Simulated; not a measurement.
Pa+, configuration [Rn] 5f2 7s2.

Method: scalar-relativistic Kohn-Sham, LDA (Slater exchange, Perdew-Wang correlation), spin-polarised, spherical densities, finite nucleus; open shells are filled with parallel spins first (spin-orbit coupling, left out, can overturn this in heavy ions); Fermi nuclear charge, rms radius 5.6995 fm; computed with a radial shooting solver on a logarithmic mesh with Libxc functionals.

Energy parts (hartree):
total: -27176.8115
kinetic: 31769.2841
electron-nucleus: -68617.9976
Hartree: 10120.6938
exchange-correlation: -448.7917

Orbitals (lengths in bohr, moments of r in powers of bohr; r(max) is where P^2 peaks):
| orbital | occ. | eigenvalue (hartree) | <1/r> | <r^2> | <r> | r(max) |
|---|---|---|---|---|---|---|
| 1s down | 1 | -4145.766 | 120.1 | 0.0002705 | 0.01389 | 0.008298 |
| 1s up | 1 | -4145.766 | 120.1 | 0.0002705 | 0.01389 | 0.008298 |
| 2s up | 1 | -772.2775 | 28.31 | 0.004046 | 0.05831 | 0.04917 |
| 2s down | 1 | -772.2773 | 28.31 | 0.004046 | 0.05831 | 0.04917 |
| 2p up | 3 | -644.7608 | 23.81 | 0.003593 | 0.05414 | 0.04185 |
| 2p down | 3 | -644.7606 | 23.81 | 0.003593 | 0.05414 | 0.04185 |
| 3s up | 1 | -194.4306 | 10.45 | 0.02591 | 0.1504 | 0.1391 |
| 3s down | 1 | -194.4251 | 10.45 | 0.02591 | 0.1504 | 0.1391 |
| 3p up | 3 | -158.9122 | 9.178 | 0.02765 | 0.1543 | 0.1415 |
| 3p down | 3 | -158.9066 | 9.178 | 0.02765 | 0.1543 | 0.1415 |
| 3d up | 5 | -127.4084 | 8.529 | 0.02300 | 0.1403 | 0.1155 |
| 3d down | 5 | -127.4039 | 8.529 | 0.02300 | 0.1403 | 0.1155 |
| 4s up | 1 | -49.33176 | 4.558 | 0.1201 | 0.3262 | 0.3098 |
| 4s down | 1 | -49.32757 | 4.557 | 0.1201 | 0.3262 | 0.3098 |
| 4p up | 3 | -37.71429 | 4.021 | 0.1398 | 0.3509 | 0.3306 |
| 4p down | 3 | -37.71044 | 4.021 | 0.1398 | 0.3509 | 0.3306 |
| 4d up | 5 | -25.80242 | 3.632 | 0.1528 | 0.3644 | 0.3338 |
| 4d down | 5 | -25.79825 | 3.632 | 0.1528 | 0.3644 | 0.3338 |
| 4f up | 7 | -13.10221 | 3.287 | 0.1539 | 0.3623 | 0.2904 |
| 4f down | 7 | -13.09630 | 3.287 | 0.1539 | 0.3622 | 0.2904 |
| 5s up | 1 | -11.09076 | 2.047 | 0.5201 | 0.6821 | 0.6461 |
| 5s down | 1 | -11.07083 | 2.049 | 0.5193 | 0.6816 | 0.6458 |
| 5p up | 3 | -7.51454 | 1.767 | 0.6625 | 0.7683 | 0.7178 |
| 5p down | 3 | -7.48845 | 1.769 | 0.6611 | 0.7675 | 0.7174 |
| 5d up | 5 | -3.70616 | 1.457 | 0.9360 | 0.9077 | 0.8160 |
| 5d down | 5 | -3.67297 | 1.459 | 0.9336 | 0.9065 | 0.8150 |
| 6s up | 1 | -1.97022 | 0.8750 | 2.525 | 1.504 | 1.381 |
| 6s down | 1 | -1.93239 | 0.8725 | 2.539 | 1.508 | 1.382 |
| 6p up | 3 | -1.10684 | 0.7002 | 3.825 | 1.845 | 1.646 |
| 6p down | 3 | -1.07609 | 0.6954 | 3.874 | 1.856 | 1.651 |
| 5f up | 2 | -0.37228 | 0.8724 | 2.949 | 1.540 | 1.113 |
| 7s up | 1 | -0.36922 | 0.3381 | 15.39 | 3.714 | 3.330 |
| 7s down | 1 | -0.36169 | 0.3337 | 15.74 | 3.756 | 3.366 |
| 5f down | 0 | -0.33739 | 0.8633 | 3.087 | 1.568 | 1.112 |

The highest occupied level is 7s down at -9.842 eV. The density falls to 0.001 e/bohr^3 at r = 5.02 bohr. The spin density at the nucleus is -0.13 e/bohr^3 (1s 0.03, 2s -0.54, 3s -2.66, 4s 2.09, 5s -13.86, 6s 8.66, 7s 6.15). Spin moment in Bohr magnetons: 2.

Time and hardware: the calculation behind this took 3.8 s of wall time on one thread (processor not recorded).
